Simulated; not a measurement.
Results of a calculation; reference values are marked as such.
Es+, 98 electrons, occupied as [Rn] 5f10 7s1 7p1 (not the ground configuration).

Code: a radial shooting solver on a logarithmic mesh with Libxc functionals. Model: Dirac Kohn-Sham, PBEsol, spin-unpolarised, spherical densities, finite nucleus; open shells fill j = l - 1/2 first; Fermi nuclear charge, rms radius 5.85 fm (estimated from 0.836 A^(1/3) + 0.57 fm).

Energy parts (eV):
total: -924131.65
kinetic: 1180885.61
electron-nucleus: -2430184.52
Hartree: 339899.39
exchange-correlation: -14732.14

Orbitals (lengths in bohr, moments of r in powers of bohr; <r^-3> diverges for s and p1/2):
orbital,occ.,eigenvalue (eV),<r^-3>,small-component weight
1s1/2,2,-138557.8,-,1.51e-01
2s1/2,2,-26638.71,-,3.62e-02
2p1/2,2,-25794.27,-,3.65e-02
2p3/2,4,-20248.22,46270,2.98e-02
3s1/2,2,-6888.055,-,1.26e-02
3p1/2,2,-6492.976,-,1.26e-02
3p3/2,4,-5190.807,11860,1.06e-02
3d3/2,4,-4565.802,2126,1.05e-02
3d5/2,6,-4313.552,1562,1.00e-02
4s1/2,2,-1836.436,-,4.70e-03
4p1/2,2,-1652.529,-,4.60e-03
4p3/2,4,-1300.564,3258,3.84e-03
4d3/2,4,-1009.007,557.5,3.63e-03
4d5/2,6,-946.1545,397.3,3.45e-03
4f5/2,6,-561.8662,102.5,3.11e-03
4f7/2,8,-544.5197,94.94,3.04e-03
5s1/2,2,-430.4346,-,1.62e-03
5p1/2,2,-354.7247,-,1.52e-03
5p3/2,4,-264.1553,833.4,1.23e-03
5d3/2,4,-153.0170,121.9,1.02e-03
5d5/2,6,-139.5593,85.21,9.56e-04
6s1/2,2,-70.6415,-,3.98e-04
6p1/2,2,-47.8639,-,3.21e-04
6p3/2,4,-33.2938,125.1,2.28e-04
5f5/2,6,-18.7934,11.77,5.13e-04
5f7/2,4,-16.9054,10.54,4.87e-04
7s1/2,1,-11.5704,-,5.58e-05
7p1/2,1,-7.5272,-,3.66e-05
7p3/2,0,-6.1083,12.96,2.85e-05

The highest occupied level is 7p1/2 at -7.527 eV. The electron density at the nucleus is 1.119e+07 e/bohr^3. The density falls to 0.001 e/bohr^3 at r = 4.92 bohr.

Time and hardware: the run behind this took 0.24 s (wall time) on one thread (processor not recorded).
